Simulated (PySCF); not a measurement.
C$_{2}$H$_{6}$Cd, triplet (typed; the unrestricted solution is spin-contaminated), at a GFN2-xTB geometry (such geometries of metal compounds can be far from the true shape) (a higher spin typed on purpose: for a closed-shell molecule this is an excited state) (core potentials on Cd).

Input for PySCF:
```python
from pyscf import gto, scf

mol = gto.Mole()
mol.atom = '''
    Cd   -0.36325302    0.07893351   -0.41629518
    C     2.28467637    0.01929830   -0.08211532
    H     2.50835171   -0.91916368    0.40214515
    H     2.51068612    0.88762008    0.51971244
    H     2.64433135    0.08518212   -1.10102879
    C    -0.42640814   -0.42125665    2.20737359
    H    -0.76316033   -1.44964137    2.22979478
    H    -1.16650401    0.29149125    2.54836522
    H     0.55283081   -0.27254651    2.63163046
'''
mol.basis = 'def2-sv(p)'
mol.ecp = {'Cd': 'def2-sv(p)'}
mol.spin = 2
mol.verbose = 4
mol.build()

mf = scf.UHF(mol)
mf.kernel()
```

Problem. Predict the <S^2> from HF/def2-SV(P) (PySCF).

Solution. 2.122

Problem. Predict the Mulliken (on the basis functions themselves) charges in atom order from HF/def2-SV(P).

Solution. Cd1 0.10, C2 -0.55, H3 0.16, H4 0.16, H5 0.17, C6 -0.55, H7 0.17, H8 0.17, H9 0.16

Problem. What is the computed dipole moment (HF/def2-SV(P))?

Solution. 1.59 D

Problem. Predict the HOMO energy from HF/def2-SV(P).

Solution. -6.72 eV

These values belong to the state on which the SCF converged, which isn't shown to be the lowest.
